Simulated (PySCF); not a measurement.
A series of related molecules.

All values: PBE0/def2-SVPD (PySCF) at GFN2-xTB geometries, gas phase, one conformer each. Core orbitals are frozen in the response; Δα² is half the sum of the squared differences of the principal polarisabilities.

Problem. Rank by HOMO–LUMO gap, lowest first.
A. `CCO/C([SiH3])=C/[SiH3]`
B. `O=CN/C([SiH3])=C/[SiH3]`
C. `C(/[SiH3])=C(/CF)[SiH3]`

Solution. B (5.88 eV), A (6.50 eV), C (6.73 eV).

Problem. Rank by polarisability anisotropy Δα, lowest first.
A. `[O:1]=[CH:2][NH:3]/[C:4]([SiH3:5])=[CH:6]/[SiH3:7]` with O1–C2–N3–C4 0°, C2–N3–C4–Si5 0°
B. `[SiH3:1]/[CH:2]=[C:3](/[SiH3:4])[CH:5]1[CH2:6][CH2:7]1` with C2–C3–C5–C6 -132°
C. `[CH3:1][CH2:2][O:3]/[C:4]([SiH3:5])=[CH:6]/[SiH3:7]` with C1–C2–O3–C4 180°, C2–O3–C4–Si5 180°

Solution. C (6.31 Å³), B (6.81 Å³), A (8.75 Å³).

All values together:

```
                  SMILES    formula  μ (D)  HOMO (eV)  LUMO (eV)  α (Å³)  Δα (Å³)  electrons  α per electron (Å³)
[SiH3]/C=C(/[SiH3])C1CC1   C5H12Si2   0.91      -7.17      -0.79   17.05     6.81         70                0.244
   FC/C([SiH3])=C\[SiH3]   C3H9FSi2   1.35      -7.83      -1.10   13.91     6.39         64                0.217
  CCO/C([SiH3])=C/[SiH3]  C4H12OSi2   1.78      -6.94      -0.44   16.40     6.31         72                0.228
 O=CN/C([SiH3])=C/[SiH3]  C3H9NOSi2   3.79      -7.12      -1.25   15.72     8.75         70                0.225
```

Conformers: `[SiH3:1]/[CH:2]=[C:3](/[SiH3:4])[CH:5]1[CH2:6][CH2:7]1` with C2–C3–C5–C6 -132°; `[F:1][CH2:2]/[C:3]([SiH3:4])=[CH:5]\[SiH3:6]` with F1–C2–C3–Si4 1°; `[CH3:1][CH2:2][O:3]/[C:4]([SiH3:5])=[CH:6]/[SiH3:7]` with C1–C2–O3–C4 180°, C2–O3–C4–Si5 180°; `[O:1]=[CH:2][NH:3]/[C:4]([SiH3:5])=[CH:6]/[SiH3:7]` with O1–C2–N3–C4 0°, C2–N3–C4–Si5 0°.

Run times: 4 timed runs behind this (TDDFT PBE0/def2-SVPD; inputs of 15 to 19 atoms) took 58 s to 1.9 min of wall time each, on one thread of Arm Neoverse N1. The hosts were shared, so the times are rough.
